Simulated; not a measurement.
Reactions of CH8N2OSi (`CO[SiH](N)N`).

Isolated molecules relaxed with PBE0-D4/def2-TZVP; ΔE leaves out vibrations. CCSD(T)/CBS is the MP2 limit (def2-TZVPP, def2-QZVPP) plus CCSD(T) − MP2 in def2-TZVPP, frozen cores. This one scheme is used for every species. DFT in def2-TZVPP. For Ga, Se outer-core shells are correlated without core-valence functions, which leaves a few kJ/mol of doubt a bond. Scalar relativity is left out up to krypton. One conformer a species, not always the lowest.

```csv
reaction,CCSD(T)/CBS(def2) (kJ/mol)
`CO[SiH](N)N` + H–F → `N[SiH](N)F` + CH₃OH,?
`CO[SiH](N)N` + H₂O → `N[SiH](N)O` + CH₃OH,3
`CO[SiH](N)N` + `[GaH2][SeH]` → `C[Se][GaH2]` + `N[SiH](N)O`,-50
`CO[SiH](N)N` + `[NH2][Ga]([SH])[Cl]` → `C[NH][Ga]([SH])[Cl]` + `N[SiH](N)O`,-16
```

Question: Fill in the missing values. (Estimate.)

Answer: Computed: `CO[SiH](N)N` + H–F → `N[SiH](N)F` + CH₃OH: -45.9 kJ/mol.

Largest T1 diagnostic: 0.012, for `C[NH][Ga]([SH])[Cl]`.

Wall-clock times of runs on species here: PBE0-D4/def2-TZVP vibrational analysis (9 runs), 0.8 s to 6.8 min each. They ran on 2 to 4 threads of Arm Neoverse V1 or Intel Xeon at 2.5 GHz (where recorded). Some shared hosts; development build.
